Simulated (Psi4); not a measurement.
The Psi4 input:
```
memory 2 GB

molecule mol {
-1 1
C     0.068388   -0.343447    1.280013
N    -0.020316    0.577285    0.030283
C    -0.014644   -0.232449   -1.156616
H     0.074469    0.429802    2.123582
H    -1.001283   -0.749206    1.345617
H     0.851123    1.116069    0.047208
H     0.820505   -0.966737   -1.224493
H     0.018715    0.396171   -2.064198
H    -0.943784   -0.811711   -1.180078
}

set {
  basis cc-pvtz
  reference rks
}

energy('b3lyp')
print_variables()
```

Estimate the nuclear repulsion energy that B3LYP/cc-pVTZ run with Psi4 returns for this input.

75.8102 Eh

What number of basis functions does B3LYP/cc-pVTZ give?

174

Predict the total energy from B3LYP/cc-pVTZ.

-134.5263 Eh

A gas-phase anion may not be bound at this level; its values then depend on the basis.

Roughly what does it cost on one core?

about 21 core-seconds (a rough figure).
